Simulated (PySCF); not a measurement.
Screening by computed properties: pick the candidate that meets the target.

All species are isolated and taken at one optimised geometry, non-relativistic unless stated. Electronic properties by PySCF.

The conformers computed, where there is a choice (atom-mapped SMILES and torsion angles):
- `[CH3:1][SiH2:2][OH:3]`: H–O3–Si2–C1 52°
- `[CH3:1][C:2](=[O:3])[c:4]1[n:5][n:6][c:7]([C:8]#[N:9])[o:10]1`: C1–C2–C4–N5 0°
- `[CH3:1][C:2](=[S:3])[c:4]1[cH:5][cH:6][c:7]([F:8])[s:9]1`: C1–C2–C4–C5 180°
- `[F:1][c:2]1[o:3][n:4][cH:5][c:6]1[CH:7]1[CH2:8][CH2:9]1`: C5–C6–C7–C8 35°

Question: Wanted: HOMO–LUMO gap below 6.4 eV (PBE0/def2-SVPD) and HOMO energy below -8 eV (PBE0/def2-SVPD), at GFN2-xTB geometries. Which candidate meets both?
A. `O=CC#CC1CCC1`
B. `c1cc(C(C)=S)sc1F`
C. `Fc1oncc1C1CC1`
D. `CC(=O)c1nnc(C#N)o1`
E. `O[SiH2]C`
F. `C(=S)=O`

Answer: D. Computed values:
```
           species  HOMO–LUMO gap  HOMO energy
  c1cc(C(C)=S)sc1F        3.65 eV     -6.42 eV
CC(=O)c1nnc(C#N)o1        5.33 eV     -8.68 eV
      O=CC#CC1CCC1        5.98 eV     -7.80 eV
     Fc1oncc1C1CC1        6.75 eV     -7.19 eV
           C(=S)=O        7.91 eV     -8.84 eV
          O[SiH2]C        8.66 eV     -8.42 eV
```

Question: Wanted: dipole moment between 1 D and 3.4 D (PBE0/def2-SVPD) and smallest rotational constant below 0.6 GHz (GFN2-xTB), at GFN2-xTB geometries. Which candidate meets both?
A. `c1cc(C(C)=S)sc1F`
B. `O=CC#CC1CCC1`
C. `C(=S)=O`
D. `Fc1oncc1C1CC1`
E. `O[SiH2]C`
F. `CC(=O)c1nnc(C#N)o1`

Answer: A. Computed values:
```
           species  dipole moment  smallest rotational constant
           C(=S)=O         0.81 D                     6.221 GHz
          O[SiH2]C         1.67 D                     5.401 GHz
  c1cc(C(C)=S)sc1F         2.11 D                     0.576 GHz
CC(=O)c1nnc(C#N)o1         3.16 D                     0.672 GHz
     Fc1oncc1C1CC1         3.57 D                     0.971 GHz
      O=CC#CC1CCC1         4.29 D                     0.830 GHz
```

Question: Wanted: electronic spatial extent ⟨r²⟩ about the centre of nuclear charge between 1420 bohr² and 1500 bohr² (PBE0/def2-SVPD) and lowest triplet excitation (Tamm–Dancoff) below 4 eV (TDA PBE0/def2-SVPD), at GFN2-xTB geometries. Which candidate meets both?
A. `c1(C(C)=S)sc(F)cc1`
B. `O=CC#CC1CCC1`
C. `CC#Cc1cnsn1`
D. `O=C=S`
E. `C[SiH2]O`
F. `CC(=O)C1=NN=C(C#N)O1`
G. `Fc1oncc1C1CC1`

Answer: C. Computed values:
| species | electronic spatial extent ⟨r²⟩ about the centre of nuclear charge | lowest triplet excitation (Tamm–Dancoff) |
| --- | --- | --- |
| O=C=S | 198 bohr² | 4.95 eV |
| C[SiH2]O | 282 bohr² | 6.90 eV |
| Fc1oncc1C1CC1 | 1164 bohr² | 4.16 eV |
| O=CC#CC1CCC1 | 1397 bohr² | 3.20 eV |
| CC#Cc1cnsn1 | 1435 bohr² | 3.37 eV |
| CC(=O)C1=NN=C(C#N)O1 | 1550 bohr² | 3.04 eV |
| c1(C(C)=S)sc(F)cc1 | 1780 bohr² | 1.76 eV |

Question: Wanted: lowest singlet excitation between 4.3 eV and 5.9 eV (TDDFT PBE0/def2-SVPD) and static isotropic polarisability below 80 au (PBE0/def2-SVPD), at GFN2-xTB geometries. Which candidate meets both?
A. `O=CC#CC1CCC1`
B. `Fc1oncc1C1CC1`
C. `O=C=S`
D. `CC(=O)C1=NN=C(C#N)O1`
E. `CC#Cc1cnsn1`
F. `c1(C(C)=S)sc(F)cc1`
G. `C[SiH2]O`

Answer: C. Computed values:
```
             species  lowest singlet excitation  static isotropic polarisability
  c1(C(C)=S)sc(F)cc1                    2.15 eV                         117.7 au
CC(=O)C1=NN=C(C#N)O1                    3.55 eV                          84.3 au
        O=CC#CC1CCC1                    3.81 eV                          86.3 au
         CC#Cc1cnsn1                    4.75 eV                          93.7 au
               O=C=S                    5.76 eV                          33.1 au
       Fc1oncc1C1CC1                    5.98 eV                          74.8 au
            C[SiH2]O                    7.21 eV                          43.9 au
```

Timing: 7 timed runs behind this (TDDFT PBE0/def2-SVPD; inputs of 3 to 16 atoms) took 1.7 to 80 s of wall time each (median 45 s), on one thread of Arm Neoverse V1 or Intel Xeon Platinum 8488C (where recorded). Some hosts were shared with other jobs, which can slow a run.
